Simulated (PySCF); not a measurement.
C2H10Si3

The system: C2H10Si3, a silylene (divalent Si1, bonded to 2 C); neutral, singlet. The structure, one conformer, was relaxed in the gas phase by PBE0-D3(BJ)/def2-SVP. No frequency run checks that it is a minimum.

The strong deshielding of the divalent centre rests on a low-lying excitation, and density functionals tend to overstate it.

SMILES: [SiH3]C[Si]C[SiH3]

```tsv
atom	x (Å)	y (Å)	z (Å)
Si1	-1.525	-0.538	0.381
C2	-0.862	0.282	-1.205
Si3	-0.690	2.153	-1.015
C4	0.094	-0.587	1.382
Si5	1.196	-2.035	0.874
H6	0.138	-0.090	-1.496
H7	-1.562	0.112	-2.041
H8	-1.911	2.739	-0.376
H9	0.480	2.477	-0.141
H10	-0.493	2.813	-2.342
H11	0.706	0.324	1.257
H12	-0.128	-0.722	2.455
H13	1.806	-1.773	-0.466
H14	0.402	-3.301	0.774
H15	2.293	-2.248	1.866
```

Shieldings: GIAO PBE0/pcSseg-1. Shifts are against computed references at the same level: C TMS (σ 184.4 ppm), H TMS (σ 31.27 ppm), Si TMS (σ 352.0 ppm). Core levels by delta-SCF with SCAN, pcX-2 on the ionised atom and pcseg-1 elsewhere, spin-free X2C (2p3/2 is the spin-free 2p value less a third of a first-order spin-orbit splitting); from the vacuum level, for chosen atoms.

Task: Give the NMR and core-level values of the distinct atoms.

Result: 
```tsv
atoms	bonded to	σ (ppm)	δ (ppm)	core level (eV)
Si1	2 C	-312.6	664.6	2p3/2 106.60
C2 C4	2 Si + 2 H	147.1	37.4	1s 289.67
Si3 Si5	1 C + 3 H	443.1	-91.1	2p3/2 106.73
H6 H11	1 C	29.30	1.97	-
H7 H12	1 C	28.24	3.03	-
H8 H9 H10	1 Si	27.41	3.85	-
H13 H14 H15	1 Si	27.41	3.86	-
```

Values are those of this one static structure, with the three H of a rotating XH3 group averaged; atoms that internal rotation interchanges would show their mean in an NMR spectrum.

Task: By CAM-B3LYP/def2-SVPD (TDDFT singlets, Tamm-Dancoff triplets, ionisation by delta-SCF), where does absorption start, and what does vertical ionisation take?

Result: The lowest singlet lies at 2.71 eV (f 0.012), the strongest of the first 6 at 5.93 eV (f 0.171), the lowest triplet at 1.46 eV; vertical ionisation takes 8.12 eV.

The 3 runs behind this took 2 min in all, one thread each of Arm Neoverse V1 on a shared host, launched as `OMP_NUM_THREADS=1 python cluster_run.py task.json out`.
